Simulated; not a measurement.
The gradient vanishes at this geometry of AlHCl (point group Cs).

```xyz
3

Al     0.0865     0.0000    -0.6698
H      1.5113     0.0000     0.0645
Cl    -1.5978     0.0000     0.6053
```
Charge 0, spin multiplicity 2.

Task: A frequency calculation with PBE0-D3(BJ)/def2-TZVP, unrestricted as run follows. What does it show?

Result: Minimum. Modes (cm⁻¹): 502, 562, 1818. The finite-difference Hessian keeps the D3 coordination weights fixed. At this point <S²> = 0.75.
